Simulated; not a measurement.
A set of 12 reactions (redistribution), with CCSD(T)/CBS values in kJ/mol:

```csv
reaction,ΔE
`N[Si](O)(Cl)Br` + `C[O][Ga]([NH2])[Cl]` → `CO[Si](O)(Cl)Br` + `[NH2][Ga]([NH2])[Cl]`,-32.7
`F[SiH2]N[SiH2][SiH3]` + `CNP` → `F[SiH2]NP` + `CN[SiH2][SiH3]`,8.0
`CCO[SiH2]OC` + `[AlH2][BH][GeH3]` → `CO[SiH2][BH][AlH2]` + `CC[O][GeH3]`,106.5
`[F][SnH2][F]` + `FC1=[CH][InH][S]1` → `[F][SnH]([F])[F]` + `C1=[CH][InH][S]1`,-117.9
`CO[SiH](N)O` + `N[SiH2]S[SiH](N)F` → `N[Si@H](F)S[Si@@H](N)O` + `CO[SiH2]N`,0.1
`F[SiH2]N[SiH2][SiH3]` + `BO` → `O[SiH2][SiH3]` + `BN[SiH2]F`,-18.0
`[Cl][GeH2][SeH]` + `C[SiH2]BN` → `[CH3][GeH2][Cl]` + `NB[SiH2][SeH]`,-14.0
`O[SiH](O)S` + `[SiH3]N[SiH](Cl)Cl` → `O[SiH](O)N[SiH](Cl)Cl` + `[SiH3]S`,-17.3
`N[Si](O)(Cl)Br` + `CC#C[O][GeH3]` → `C[Si](O)(Cl)Br` + `NC#C[O][GeH3]`,102.3
`[OH][AlH][SbH][Cl]` + `CN[SiH3]` → `C[NH][AlH][OH]` + `[SiH3][SbH][Cl]`,-19.2
`O[SiH2][CH2][ZnH]` + `CC[TeH]` → `O[SiH2][TeH]` + `CC[CH2][ZnH]`,-14.3
`C[BH][GeH2][F]` + `N[SiH]([SiH3])Cl` → `[NH2][GeH2][F]` + `CB[SiH]([SiH3])Cl`,38.7
```

Isolated molecules relaxed with PBE0-D4/def2-TZVP; ΔE leaves out vibrations. CCSD(T)/CBS is the MP2 limit (def2-TZVPP, def2-QZVPP) plus CCSD(T) − MP2 in def2-TZVPP, frozen cores. This one scheme is used for every species. DFT in def2-TZVPP. B3LYP here is the variant with VWN-RPA as its local correlation; programs differ in this. def2 core potentials past Kr. For Br, Ga, Ge, In, Sb, Se, Sn, Te outer-core shells are correlated without core-valence functions, which leaves a few kJ/mol of doubt a bond. Scalar relativity is left out up to krypton. Each species was taken in one conformer, which may not be the lowest.

(1) Give the mean, mean absolute and largest difference (level minus CCSD(T)/CBS, kJ/mol) for: PBE-D4, r2SCAN-D4, PBE0-D4, B3LYP-D4, PBE, r2SCAN, B3LYP, HF/def2-TZVPP, SCS-MP2/def2-TZVPP, CCSD(T)/def2-TZVPP, HF/def2-QZVPP, MP2/def2-QZVPP, HF/CBS(def2), MP2/CBS(def2). (Estimate.)

The largest T1 diagnostic in the set is 0.016, for `C1=[CH][InH][S]1` (customary mark 0.02).

CCSD(T)/CBS is a level of theory with its own doubt, and the functionals carry their triple-zeta basis error, so these figures describe this set and don't rank the functionals.

Results:

(1) Computed: 
| level | mean | mean absolute | largest |
| --- | --- | --- | --- |
| PBE-D4 | -1.2 | 7.8 | 21.5 |
| r2SCAN-D4 | 0.0 | 4.4 | 17.1 |
| PBE0-D4 | -0.1 | 5.8 | 21.4 |
| B3LYP-D4 | 0.4 | 4.1 | 14.2 |
| PBE | -1.3 | 8.0 | 21.2 |
| r2SCAN | 0.0 | 4.4 | 17.0 |
| B3LYP | 0.3 | 5.2 | 13.8 |
| HF/def2-TZVPP | 2.5 | 4.0 | 9.1 |
| SCS-MP2/def2-TZVPP | 0.9 | 1.9 | 3.8 |
| CCSD(T)/def2-TZVPP | 0.8 | 2.3 | 9.5 |
| HF/def2-QZVPP | 2.2 | 3.7 | 8.9 |
| MP2/def2-QZVPP | 0.1 | 1.2 | -3.6 |
| HF/CBS(def2) | 2.1 | 3.7 | 8.9 |
| MP2/CBS(def2) | -0.2 | 1.8 | -6.1 |

Wall times of runs on species here (5 to 16 atoms): PBE-D4/def2-TZVPP single point (46 runs), 0.75 to 8 s each on 2 to 4 threads, plus one NVIDIA H100 GPU for 5 of the runs; r2SCAN-D4/def2-TZVPP single point (46 runs), 1.4 to 10 s each on 2 to 4 threads, plus one NVIDIA H100 GPU for 5 of the runs; CCSD(T)/def2-QZVPP single point (5 runs), 8 to 37 s each on 2 threads, plus one NVIDIA H100 GPU for 4 of the runs; PBE0-D4/def2-TZVP vibrational analysis (31 runs), 9.5 s to 5.1 min each on 2 to 4 threads, plus one NVIDIA H100 GPU for 3 of the runs. They ran on various AMD EPYC, Arm Neoverse and Intel Xeon processors (where recorded). Some hosts and some GPUs were shared with other jobs. The program was a development build.
